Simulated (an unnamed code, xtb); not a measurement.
One start, two levels: SnF3Cl, start shape: tetrahedral.

```xyz
5

Sn    -0.0639     0.0646     0.0114
F      0.5527     1.3716     1.3871
F     -0.3687     1.0128    -1.7173
F     -1.7667    -0.7822     0.6147
Cl     1.6466    -1.6669    -0.2960
```
Charge 0, spin multiplicity 1.

With GFN2-xTB in xtb the first stationary point (minimum) lies 0.166 eV below the start; the intended bonds are there, in a shape that is tetrahedral; point group C3v.

**Question.** What does PBE0-D3(BJ)/def2-TZVP with def2 ECPs, restricted (unnamed code) give from the same start?

**Answer.** The same connectivity: the first stationary point (minimum) lies 0.73 eV below the start; the intended bonds are there, in a shape that is tetrahedral; point group C3v.
Bond lengths (Å): Sn1–F2 1.882, Sn1–F3 1.882, Sn1–F4 1.882, Sn1–Cl5 2.262; angles (°): F2–Sn1–F3 107.2, F2–Sn1–F4 107.2, F2–Sn1–Cl5 111.7, F3–Sn1–F4 107.2, F3–Sn1–Cl5 111.7, F4–Sn1–Cl5 111.7.  Bonds are judged by distance (1.2 times the sum of covalent radii, 1.32 for bridging hydrogen, 1.5 where pieces are held stiffly; atoms across a flat four-ring of two O, N, S or halogen bridges, and doubly bridged s-block atoms, are not joined).
